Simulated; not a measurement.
Starting geometry of a relaxation: HfF3Cl, start shape: trigonal monopyramidal, Cl at the apex.

```xyz
5

Hf     0.0000     0.0000    -0.5600
Cl     0.0000     0.0000     2.2401
F      2.3452     0.0000    -0.5600
F     -1.1726     2.0310    -0.5600
F     -1.1726    -2.0310    -0.5600
```
Charge 0, spin multiplicity 1.

### Question
What does the optimisation end at, by PBE0/def2-TZVP with def2 ECPs, restricted?

### Answer
After 9 energy evaluations the energy has fallen by 666.1 kJ/mol and the intended bonds are there, in a shape that is tetrahedral. The end point (C3v): minimum.

Final geometry:
Bonds (Å): Hf1–Cl2 2.340, Hf1–F3 1.891, Hf1–F4 1.891, Hf1–F5 1.891; angles (°): Cl2–Hf1–F3 110.2, Cl2–Hf1–F4 110.1, Cl2–Hf1–F5 110.1, F3–Hf1–F4 108.8, F3–Hf1–F5 108.8, F4–Hf1–F5 108.8.

Spin–orbit coupling is left out, which matters for heavy atoms. Bonds are judged by distance (1.2 times the sum of covalent radii, 1.32 for bridging hydrogen, 1.5 where pieces are held stiffly; atoms across a flat four-ring of two O, N, S or halogen bridges, and doubly bridged s-block atoms, are not joined).

The first relaxation and Hessian took very roughly 2.7 core-minutes.
